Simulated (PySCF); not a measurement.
The geometry is a symmetric top (two equal second moments of its nuclear charge) and had no frequency check at the DFT level, so a distortion to lower symmetry isn't ruled out.

B3LYP has the VWN-RPA correlation part, as in Gaussian. Delta-SCF ions had no search for a lower state. Excitations are Tamm–Dancoff values on a coarser integration grid. The basis has no diffuse functions, so Rydberg states are missing or too high.

CN6-CP (hexacyanotrimethylenecyclopropane) `N#CC(C#N)=C1C(=C(C#N)C#N)C1=C(C#N)C#N` (charge 0, multiplicity 1)

These are B3LYP-D3(BJ)/def2-SVP in PySCF 2.14.0 values and carry that method's errors.

- HOMO: -8.87 eV
- dipole moment: 0.00 D
- LUMO: -6.10 eV
- HOMO–LUMO gap: 2.77 eV
- S1 excitation (TDA): 3.31 eV
- S1 oscillator strength: 0.700 for each of the two states of a degenerate pair
- brightest of the four lowest singlets (TDA): 3.31 eV
- T1 excitation (TDA): 1.44 eV
- S1–T1 gap (TDA): 1.86 eV
- vertical electron affinity (Delta-SCF): 4.55 eV
- adiabatic electron affinity (no zero-point term): 4.61 eV
- electron reorganisation energy (four-point): 10.1 kJ/mol
- total energy: -784.9772 Ha
- cost: roughly 14 core-minutes

```xyz
18

N     -0.4763    -3.8850    -1.3906
C      0.1232    -2.9012    -1.2462
C      0.8660    -1.6927    -1.0712
C      2.1838    -1.6116    -1.6183
N      3.2541    -1.5502    -2.0644
C      0.3247    -0.6346    -0.4017
C     -0.7561    -0.0542     0.3081
C     -2.0169    -0.1446     0.8212
C     -2.5962     0.9541     1.5282
N     -3.0709     1.8442     2.1032
C     -2.7825    -1.3414     0.6660
N     -3.4084    -2.3115     0.5421
C      0.4317     0.6888     0.0941
C      1.1513     1.8371     0.2508
C      2.4729     1.9470    -0.2819
N      3.5469     2.0409    -0.7131
C      0.5988     2.9531     0.9523
N      0.1542     3.8622     1.5214
```
Charge 0, spin multiplicity 1.
